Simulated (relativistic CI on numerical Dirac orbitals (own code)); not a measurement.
**Pa⁵⁶⁺: sensitivity of the levels to the model**

Base calculation: Dirac-Coulomb-Breit CI, separate exchange-only KLI orbitals for each configuration, QED by a radiative potential, unscaled Slater integrals.

Configuration list (outside the closed core [Ar] 3d10): 4s2.4p5, 4s.4p6, 4s2.4p4.4d, 4s2.4p4.4f, 4s.4p5.4d, 4s.4p5.4f, 4s2.4p3.4d.4f, 4p6.4d, 4s.4p4.4d2, 4p6.4f, 4s.4p4.4f2, 4p5.4d.4f, 4s2.4p4.5s, 4s2.4p3.4f.5s, 4s2.4p4.5p, 4p6.5s, 4s.4p4.4d.5s, 4s2.4p4.5d, 4s.4p5.5s, 4s2.4p4.5f, 4s.4p5.5p, 4s2.4p4.5g, 4p5.4f.5s, 4s.4p5.5d, 4s.4p5.5f, 4s2.4p4.6s, 4s.4p5.5g, 4s2.4p3.4d2, 4s2.4p2.4d3, 4s2.4p2.4d2.4f, 4s.4p3.4d3, 4s.4p3.4d2.4f, 4s2.4p2.4d2.5s, 4p5.4d2, 4p4.4d3, 4p4.4d2.4f, 4p4.4d2.5s, 4p5.4d.5s, 4p4.4d.4f.5s, 4p4.4d.5s2, 4s2.4p3.5s2, 4s2.4p2.4d.5s2, 4s2.4p2.4f.5s2, 4s.4p3.4d.5s2, 4s.4p3.4f.5s2. Double excitations out of closed p, d and f shells are left out; levels of such configurations are missing from the list, as are those of other unlisted configurations, and high levels can miss mixing partners. These lack a partner that the ground configuration has and come out too high: 4s2.4p4.5p, 4s2.4p4.5d, 4s.4p5.5s, 4s2.4p4.5f, 4s.4p5.5p.

Variants: (1) configuration mixing switched off; (2) only the first 3 configurations. Shifts of the energy above 4s2.4p5 2P°_3/2, in eV, for the lowest level and the first level of each name with at least 55 % of one term (blank where a level changes its place among those of its configuration and J or its character, or is not in the variant):

```tsv
Level	Base	Δ(1)	Δ(2)
4s2.4p5 2P°_3/2	0.000	0.000	0.000
4s2.4p4.4d 2D_3/2	229.618	+0.321	+0.321
4s2.4p4.4d 4F_9/2	272.370	-0.323	-0.323
4s2.4p4.4d 2P_1/2	277.459	+2.635	+0.547
4s2.4p5 2P°_1/2	285.498	+1.272	+1.272
4s2.4p4.4d 2D_5/2	290.157	+0.274	+0.274
4s.4p6 2S_1/2	442.363	+11.268	+1.211
4s2.4p4.4d 4D_1/2	489.608	+0.598	+0.948
4s2.4p4.4d 2G_7/2	502.654	+1.137	+1.137
4s2.4p4.4d 2G_9/2	560.671	+1.012	+1.012
```

At this charge energies of transitions that change n are usually good to better than 1 %, and those within a shell (Δn = 0) to a few per cent.

Ionisation energy from the two ground configurations alone: base 3558.37 eV. The NIST ASD value (theoretical) is 3558 eV.

LS names give the leading component of a level, which can be under half, so a name can repeat, a term be missing and a line seem to break the LS rules.

Time and hardware: 3 timed runs behind this needed 0.12 to 18 s of wall time each, on one thread of Arm Neoverse V1 or Intel Xeon Platinum 8375C (Ice Lake). The hosts were shared with other jobs.
